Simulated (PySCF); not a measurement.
Al(F)2(Cl)(NH3) (AlClF2H3N), SMILES N.[F][Al]([F])[Cl] (of its parts, which are bonded in the computed structure), neutral, multiplicity 1. Atoms are numbered in the order given.

```xyz
8

Al     0.2652     0.2699     0.0000
F      0.8326     0.9423     1.4224
F      0.8326     0.9423    -1.4224
Cl    -0.0803    -1.8217     0.0000
N     -1.6070     1.0091     0.0000
H     -2.3011     0.2570     0.0000
H     -1.7602     1.5894    -0.8295
H     -1.7602     1.5894     0.8295
```

Geometry: B3LYP-D3(BJ)/def2-SVP.

Level of theory: TDDFT-PBE/def2-SVPD run with PySCF 2.14.0.

Vertical excitations. Isolated molecule, no solvent. State labels are in the subgroup Cs.

Problem. Give excitation energies, oscillator strengths and character. (An estimate is asked for; the answer gives what the named calculation found.)

Solution. 
```json
[
 {"state": "S1", "symmetry": "A\"", "energy (eV)": "5.93", "λ (nm)": "209", "f": "0.010", "main pairs": "HOMO→LUMO 100 %"},
 {"state": "S2", "symmetry": "A'", "energy (eV)": "6.09", "λ (nm)": "204", "f": "0.036", "main pairs": "HOMO−1→LUMO 100 %"},
 {"state": "S3", "symmetry": "A'", "energy (eV)": "7.13", "λ (nm)": "174", "f": "0.067", "main pairs": "HOMO−2→LUMO 99 %"},
 {"state": "S4", "symmetry": "A\"", "energy (eV)": "7.24", "λ (nm)": "171", "f": "0.007", "main pairs": "HOMO−3→LUMO 100 %"},
 {"state": "S5", "symmetry": "A\"", "energy (eV)": "7.41", "λ (nm)": "167", "f": "0.001", "main pairs": "HOMO−4→LUMO 99 %"},
 {"state": "S6", "symmetry": "A'", "energy (eV)": "7.52", "λ (nm)": "165", "f": "0.043", "main pairs": "HOMO−5→LUMO 98 %"},
 {"state": "S7", "symmetry": "A\"", "energy (eV)": "7.59", "λ (nm)": "163", "f": "0.024", "main pairs": "HOMO→LUMO+1 99 %"},
 {"state": "S8", "symmetry": "A'", "energy (eV)": "7.80", "λ (nm)": "159", "f": "0.038", "main pairs": "HOMO−1→LUMO+1 95 %"},
 {"state": "S9", "symmetry": "A\"", "energy (eV)": "8.00", "λ (nm)": "155", "f": "0.002", "main pairs": "HOMO→LUMO+2 100 %"},
 {"state": "S10", "symmetry": "A'", "energy (eV)": "8.04", "λ (nm)": "154", "f": "0.002", "main pairs": "HOMO−6→LUMO 93 %"},
 {"state": "T1", "symmetry": "A\"", "energy (eV)": "5.88", "λ (nm)": "211", "f": "0", "main pairs": "HOMO→LUMO 100 %"},
 {"state": "T2", "symmetry": "A'", "energy (eV)": "5.99", "λ (nm)": "207", "f": "0", "main pairs": "HOMO−1→LUMO 100 %"},
 {"state": "T3", "symmetry": "A'", "energy (eV)": "7.01", "λ (nm)": "177", "f": "0", "main pairs": "HOMO−2→LUMO 99 %"},
 {"state": "T4", "symmetry": "A\"", "energy (eV)": "7.19", "λ (nm)": "172", "f": "0", "main pairs": "HOMO−3→LUMO 100 %"}
]
```
Triplets are in the Tamm–Dancoff approximation, which puts them higher than full response would, so one can lie above its singlet here.
